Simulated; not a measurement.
Values are calculated unless marked as measured or tabulated.
Species: Gd3+. Configuration: [Xe] 4f7. Code: a radial shooting solver on a logarithmic mesh with Libxc functionals. Model: Dirac Kohn-Sham, OLYP, spin-unpolarised, spherical densities, finite nucleus; open shells are shared between the two j in proportion to 2j + 1; Fermi nuclear charge, rms radius 5.1569 fm.

Normalised radial functions P(r) = r R(r) (large component), r in bohr:

| r | 4d5/2 | 5s1/2 | 4f5/2 |
|---|---|---|---|
| 0.001807 | 0.0000 | 0.0699 | 0.0000 |
| 0.002739 | 0.0001 | 0.0943 | 0.0000 |
| 0.004152 | 0.0004 | 0.1225 | 0.0000 |
| 0.006294 | 0.0012 | 0.1494 | 0.0000 |
| 0.009618 | 0.0039 | 0.1632 | 0.0000 |
| 0.01458 | 0.0120 | 0.1420 | 0.0001 |
| 0.0221 | 0.0352 | 0.0602 | 0.0006 |
| 0.0335 | 0.0960 | -0.0883 | 0.0026 |
| 0.05079 | 0.2333 | -0.2366 | 0.0104 |
| 0.07698 | 0.4774 | -0.2147 | 0.0377 |
| 0.1167 | 0.7461 | 0.0929 | 0.1189 |
| 0.1769 | 0.7119 | 0.3760 | 0.3111 |
| 0.2682 | 0.0034 | 0.0468 | 0.6407 |
| 0.4065 | -1.0434 | -0.5329 | 0.9858 |
| 0.6212 | -1.3600 | -0.1231 | 1.0859 |
| 0.9416 | -0.7694 | 0.8406 | 0.8536 |
| 1.427 | -0.2014 | 0.9408 | 0.4962 |
| 2.164 | -0.0200 | 0.3737 | 0.2013 |
| 3.28 | -0.0005 | 0.0537 | 0.0519 |
| 4.972 | 0.0000 | 0.0019 | 0.0060 |

4d5/2: eigenvalue -170.83 eV, 1 radial node at r = 0.269 bohr, <r> = 0.640 bohr, 90 % of the charge inside 0.961 bohr. 5s1/2: eigenvalue -74.762 eV, 4 radial nodes at r = 0.0267, 0.106, 0.276, 0.654 bohr, <r> = 1.32 bohr, 90 % of the charge inside 1.89 bohr. 4f5/2: eigenvalue -34.491 eV, 0 radial nodes, <r> = 0.841 bohr, 90 % of the charge inside 1.43 bohr.

The calculation behind this needed 0.2 s on one thread of Arm Neoverse N1. The host was shared with other jobs, which can slow a run.
